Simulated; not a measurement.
```yaml
crystal:
  periodic: [false, false, false]
  atoms:
    - {symbol: Ta, position_ang: [0.117917, 0.006194, -1.367559]}
    - {symbol: C, position_ang: [-1.204632, -0.093767, 0.886599]}
    - {symbol: C, position_ang: [-0.457995, 1.114983, 0.839288]}
    - {symbol: C, position_ang: [0.934284, 0.781799, 0.770680]}
    - {symbol: C, position_ang: [1.042822, -0.643422, 0.766412]}
    - {symbol: C, position_ang: [-0.282657, -1.180048, 0.815282]}
    - {symbol: H, position_ang: [-2.298878, -0.177488, 0.891130]}
    - {symbol: H, position_ang: [-0.872541, 2.130315, 0.834475]}
    - {symbol: H, position_ang: [1.771242, 1.489818, 0.722900]}
    - {symbol: H, position_ang: [1.975983, -1.217179, 0.710683]}
    - {symbol: H, position_ang: [-0.542598, -2.245442, 0.797769]}
    - {symbol: h, position_ang: [1.701816, -0.015845, -2.086715]}
    - {symbol: Cl, position_ang: [-0.912480, 1.892111, -2.287017]}
    - {symbol: Cl, position_ang: [-0.972293, -1.842017, -2.293926]}
basis:
  gaussian: {orbitals: def2-mTZVPP, final_grid: {core_spheres: 5, valence_spheres: 4, degree: 11}}
hamiltonian: {xc: {name: BHLYP}, dispersion: d4}
scf: {lower_state_search: light}
```

```sh
$ dft run in.yaml --threads 4 --pin off --events-out ev --progress --plain --max-ram 4787MiB
```

Output, abridged:

```
Error: YAML parse error: error: line 15 column 16: `h` is not an element symbol (H … Og, case-exact)
13 |     - {symbol: H, position_ang: [1.975983, -1.217179, 0.710683]}
14 |     - {symbol: H, position_ang: [-0.542598, -2.245442, 0.797769]}
15 |     - {symbol: h, position_ang: [1.701816, -0.015845, -2.086715]}
16 |     - {symbol: Cl, position_ang: [-0.912480, 1.892111, -2.287017]}
17 |     - {symbol: Cl, position_ang: [-0.972293, -1.842017, -2.293926]}
```

Problem. What is wrong with this run?

Solution. An element symbol is wrong. The program refused the input.

Cost: the run behind this (14 atoms in its input) lasted 0.05 s of wall time on 4 threads of Arm Neoverse V1. The host was shared, and the program was a development build.
